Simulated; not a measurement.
Reactions of `[CH3][Zn-]1[O]C(C(F)(F)F)=CC(C(F)(F)F)=[O+]1`.

Computed with an electronic-structure code on PBE0-D4/def2-TZVP structures; ΔE is electronic, products minus reactants. CCSD(T)/CBS is the MP2 limit (def2-TZVPP, def2-QZVPP) plus CCSD(T) − MP2 in def2-TZVPP, frozen cores. This one scheme is used for every species, atoms too. For atomizations the MP2-based limit and the directly extrapolated one differ by several kJ/mol either way, and by 10 to 25 for some Ge, Se and Sn compounds, so smaller differences from it don't rank the levels. No spin–orbit coupling; open shells (•) take unrestricted orbitals. Spin–orbit coupling would lower the free atoms: a little for C, F, O. Bonds to Zn are less sure, by a few kJ/mol each and by 10 to 20 or more in all where they break to atoms, as the def2 sets lack core-valence functions. Scalar relativity is left out up to krypton. One conformer a species, not always the lowest.

```json
{"reaction": "`[CH3][Zn-]1[O]C(C(F)(F)F)=CC(C(F)(F)F)=[O+]1` + HCl → `FC(F)(F)C1=CC(C(F)(F)F)=[O+][Zn-]([Cl])[O]1` + CH₄", "MP2/CBS(def2) (eV)": "-1.52", "CCSD(T)/CBS(def2) (eV)": "-1.54"}
{"reaction": "`[CH3][Zn-]1[O]C(C(F)(F)F)=CC(C(F)(F)F)=[O+]1` + `OBF` → `[F][Zn-]1[O]C(C(F)(F)F)=CC(C(F)(F)F)=[O+]1` + `CBO`", "MP2/CBS(def2) (eV)": "0.75", "CCSD(T)/CBS(def2) (eV)": "0.70"}
{"reaction": "`[CH3][Zn-]1[O]C(C(F)(F)F)=CC(C(F)(F)F)=[O+]1` → 6 C• + 6 F• + 4 H• + 2 O• + Zn (atom)", "MP2/CBS(def2) (eV)": "87.76", "CCSD(T)/CBS(def2) (eV)": "83.86"}
{"reaction": "`[CH3][Zn-]1[O]C(C(F)(F)F)=CC(C(F)(F)F)=[O+]1` + H–F → `[F][Zn-]1[O]C(C(F)(F)F)=CC(C(F)(F)F)=[O+]1` + CH₄", "MP2/CBS(def2) (eV)": "-0.76", "CCSD(T)/CBS(def2) (eV)": "-0.82"}
{"reaction": "`[CH3][Zn-]1[O]C(C(F)(F)F)=CC(C(F)(F)F)=[O+]1` + `CBCl` → `[CH3][ZnH]` + `C[B-]1(Cl)OC(C(F)(F)F)=CC(C(F)(F)F)=[O+]1`", "MP2/CBS(def2) (eV)": "0.00", "CCSD(T)/CBS(def2) (eV)": "0.08"}
{"reaction": "`[CH3][Zn-]1[O]C(C(F)(F)F)=CC(C(F)(F)F)=[O+]1` + `OB(F)S[SiH3]` → `[CH3][Zn][S][SiH3]` + `O[B-]1(F)OC(C(F)(F)F)=CC(C(F)(F)F)=[O+]1`", "MP2/CBS(def2) (eV)": "-0.21", "CCSD(T)/CBS(def2) (eV)": "-0.16"}
{"reaction": "`[CH3][Zn-]1[O]C(C(F)(F)F)=CC(C(F)(F)F)=[O+]1` + `BCB(O)F` → `B[CH2][Zn][CH3]` + `O[B-]1(F)OC(C(F)(F)F)=CC(C(F)(F)F)=[O+]1`", "MP2/CBS(def2) (eV)": "0.12", "CCSD(T)/CBS(def2) (eV)": "0.20"}
{"reaction": "`[CH3][Zn-]1[O]C(C(F)(F)F)=CC(C(F)(F)F)=[O+]1` + `N=CB(O)Cl` → `[CH3][Zn][CH]=N` + `O[B-]1(Cl)OC(C(F)(F)F)=CC(C(F)(F)F)=[O+]1`", "MP2/CBS(def2) (eV)": "0.72", "CCSD(T)/CBS(def2) (eV)": "0.80"}
{"reaction": "`[CH3][Zn-]1[O]C(C(F)(F)F)=CC(C(F)(F)F)=[O+]1` + `[CH3][Al]([F])[CH2]F` → `[CH3][Zn][CH2]F` + `[CH3][Al-]1([F])[O]C(C(F)(F)F)=CC(C(F)(F)F)=[O+]1`", "MP2/CBS(def2) (eV)": "-1.10", "CCSD(T)/CBS(def2) (eV)": "-1.04"}
{"reaction": "`[CH3][Zn-]1[O]C(C(F)(F)F)=CC(C(F)(F)F)=[O+]1` + H₂O → `[OH][Zn-]1[O]C(C(F)(F)F)=CC(C(F)(F)F)=[O+]1` + CH₄", "MP2/CBS(def2) (eV)": "-0.44", "CCSD(T)/CBS(def2) (eV)": "-0.46"}
```

Largest T1 diagnostic: 0.017, for Zn (atom).

Wall-clock times of runs on species here (2 to 20 atoms): CCSD(T)/def2-QZVPP single point (5 runs), 0.75 to 80 s each on 2 threads; PBE0-D4/def2-TZVPP single point (24 runs), 0.15 to 18 s each on 2 to 11 threads, plus one NVIDIA H100 GPU for 8 of the runs; MP2/def2-QZVPP single point (10 runs), 6 to 19 s each on 2 to 11 threads, plus one NVIDIA H100 GPU for 4 of the runs; PBE0-D4/def2-TZVP relaxation (24 runs), 0.65 to 77 s each on 2 to 11 threads, plus one NVIDIA H100 GPU for 8 of the runs; PBE0-D4/def2-TZVP vibrational analysis (13 runs), 0.8 s to 2.5 min each on 2 to 11 threads, plus one NVIDIA H100 GPU for 2 of the runs; CCSD(T)/def2-TZVPP single point (15 runs), 0.25 s to 2.1 min each on 2 to 11 threads, plus one NVIDIA H100 GPU for 4 of the runs. They ran on various AMD EPYC, Arm Neoverse and Intel Xeon processors (where recorded). Some hosts were shared, and the program was a development build.
